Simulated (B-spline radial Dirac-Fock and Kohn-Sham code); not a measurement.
Dipole and non-dipole photoemission parameters of Hs 3d3/2

System: neutral hassium in the configuration [Rn] 5f14 6d6 7s2 (predicted ground configuration); threshold 5963.5 eV (orbital energy of the model). The computed values come from an atomic code on a B-spline grid: Dirac-Hartree-Slater photoionisation with a Latter tail; cross sections with all multipoles, angular parameters from the dipole term and its interference with E2.

For linearly polarised light dσ/dΩ = σ/(4π) [1 + β P₂(cos θ) + (δ + γ cos²θ) sin θ cos φ], with θ from the polarisation vector and φ the angle between the beam and the projection of the electron momentum on the plane normal to the polarisation.

| hν (eV) | σ (kb) | β | γ | δ |
| --- | --- | --- | --- | --- |
| 6000 | 85.5 | 0.850 | 0.000 | 0.008 |
| 8690 | 36.9 | 1.016 | -0.251 | 0.074 |
| 9251.7 | ? | ? | ? | ? |
| 10000 | 24.5 | 1.153 | -0.001 | 0.117 |
| 10500 | 21.2 | 1.189 | 0.099 | 0.129 |
| 11800 | 15.0 | 1.259 | 0.357 | 0.154 |
| 12000 | 14.2 | 1.267 | 0.396 | 0.157 |

Q: Give the values at Ga Kα (9251.7 eV).

A: σ = 30.8 kb, β = 1.084, γ = -0.148, δ = 0.095.
